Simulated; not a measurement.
cis-[Ni(NH3)2(en)2]2+ (C₄H₂₂N₆Ni²⁺), relaxed as a triplet with UKS PBE-D4/def2-SVP, starting from the GFN2-xTB (ALPB water) geometry. Force threshold 0.03 eV/Å.

Start:

Cartesian coordinates in Å:
```
C 2.4533 1.1920 -0.2130
C 1.6520 2.0524 0.7608
C -0.4315 -2.6545 0.5420
C -1.0695 -1.8689 1.6850
N -0.2207 0.6500 -2.3682
N -2.3569 0.6156 -0.3706
N 1.7936 -0.1190 -0.3168
N 0.2566 2.0831 0.2971
N -0.6388 -1.8962 -0.7012
N -0.5063 -0.5096 1.6761
Ni -0.3005 0.1483 -0.3199
H -0.8555 1.4111 -2.6025
H -0.4831 -0.1337 -2.9630
H 0.7039 0.9431 -2.6755
H -2.5219 1.6193 -0.3278
H -2.8838 0.2087 0.3988
H -2.8025 0.2887 -1.2257
H 2.0593 -0.6758 0.4954
H 2.1610 -0.6160 -1.1267
H 3.4900 1.1062 0.1281
H 2.4617 1.6699 -1.1939
H 1.6874 1.6121 1.7587
H 2.0895 3.0544 0.8184
H 0.2037 2.7057 -0.5095
H -0.3239 2.5028 1.0209
H -1.6119 -2.0122 -0.9859
H -0.0739 -2.3116 -1.4397
H -0.8688 -3.6570 0.4905
H 0.6399 -2.7633 0.7198
H -2.1478 -1.8134 1.5274
H -0.8938 -2.3819 2.6359
H 0.4140 -0.5429 2.1147
H -1.0746 0.0923 2.2701
```

| step | energy (eV) | largest force component (eV/Å) | SCF passes |
| --- | --- | --- | --- |
| 1 | -54442.1562 | 0.671 | 24 |
| 2 | -54442.3950 | 0.409 | 21 |
| 3 | -54442.4139 | 0.112 | 23 |
| 4 | -54442.4158 | 0.030 | 22 |
| 5 | -54442.4160 | 0.006 | 22 |

Force components are those of the run's own axes.

End:

```xyz
33

C     2.4834    1.2197   -0.2083
C     1.6788    2.0978    0.7390
C    -0.4705   -2.6929    0.5480
C    -1.0800   -1.9074    1.7001
N    -0.1995    0.6677   -2.4192
N    -2.4145    0.6153   -0.3562
N     1.8559   -0.1264   -0.2845
N     0.2631    2.1376    0.2875
N    -0.6684   -1.9396   -0.7182
N    -0.4877   -0.5438    1.7331
Ni   -0.2915    0.1428   -0.3100
H    -0.7952    1.4663   -2.6918
H    -0.5021   -0.0927   -3.0491
H     0.7358    0.9247   -2.7735
H    -2.6135    1.6280   -0.3196
H    -2.9748    0.2253    0.4185
H    -2.9099    0.2964   -1.2047
H     2.1655   -0.6816    0.5282
H     2.2402   -0.6378   -1.0930
H     3.5452    1.1752    0.1132
H     2.4864    1.6631   -1.2265
H     1.7033    1.6764    1.7661
H     2.1324    3.1092    0.8048
H     0.1851    2.8039   -0.4969
H    -0.3171    2.5535    1.0313
H    -1.6349   -2.0928   -1.0460
H    -0.0820   -2.3587   -1.4553
H    -0.9041   -3.7143    0.5068
H     0.6208   -2.8222    0.7075
H    -2.1766   -1.8095    1.5546
H    -0.9416   -2.4535    2.6568
H     0.4242   -0.5916    2.2134
H    -1.0562    0.0618    2.3440
```

By distances, no bond broke or formed. The bond that changes most is N6–Ni11, from 2.11 to 2.18 Å (atoms count from 1).

No frequencies were taken in this run, so the end may be a saddle point.

Hardware: 2 threads of AMD EPYC 7R13 on a shared host and a share (18 GiB) of an NVIDIA H100 80GB HBM3. Wall time 21 s, peak host memory 1 GiB.
